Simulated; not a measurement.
Reactions of C4H6O, SMILES `C#CC(C)O`.

Isolated molecules relaxed with PBE0-D4/def2-TZVP; ΔE leaves out vibrations. CCSD(T)/CBS is the MP2 limit (def2-TZVPP, def2-QZVPP) plus CCSD(T) − MP2 in def2-TZVPP, frozen cores. This one scheme is used for every species, atoms too. For atomizations the MP2-based limit and the directly extrapolated one differ by several kJ/mol either way, and by 10 to 25 for some Ge, Se and Sn compounds, so smaller differences from it don't rank the levels. No spin–orbit coupling; open shells (•) take unrestricted orbitals. Spin–orbit coupling would lower the free atoms: a little for C, O. Each species was taken in one conformer, which may not be the lowest.

(1) Order these by ΔE at CCSD(T)/CBS, lowest first. (Estimate.)
A. `C#CC(C)O` → `CC1(O)C=C1`
B. `C#CC(C)O` + `C[CH2][AlH2]` → `CC[CH2][AlH2]` + `C#CCO`
C. `C#CC(C)O` → `C=CCC=O`
D. `C#CC(C)O` → 4 C• + 6 H• + O•
E. `C#CC(C)O` + CH₃OH → `C#CC(C)OC` + H₂O
F. `C#CC(C)O` + H₂ → `C#CCO` + CH₄
G. `C#CC(C)O` + `[OH][AlH][SH]` → `C[O][AlH][SH]` + `C#CCO`
H. `C#CC(C)O` + `C=N` → `C=NC(C)O` + acetylene

Largest T1 diagnostic: 0.013, for `C=CCC=O`.

## Answers

(1) C (-86.8 kJ/mol), F (-51.4 kJ/mol), E (-20.4 kJ/mol), H (+3.3 kJ/mol), B (+13.8 kJ/mol), A (+56.2 kJ/mol), G (+76.6 kJ/mol), D (+4585.8 kJ/mol).

Wall-clock times of runs on species here (2 to 14 atoms): PBE0-D4/def2-TZVPP single point (16 runs), 0.05 to 3.8 s each; PBE0-D4/def2-TZVP vibrational analysis (14 runs), 0.15 s to 1.8 min each. They ran on 2 to 4 threads of various Arm Neoverse and Intel Xeon processors (where recorded). Some hosts were shared, and the program was a development build.
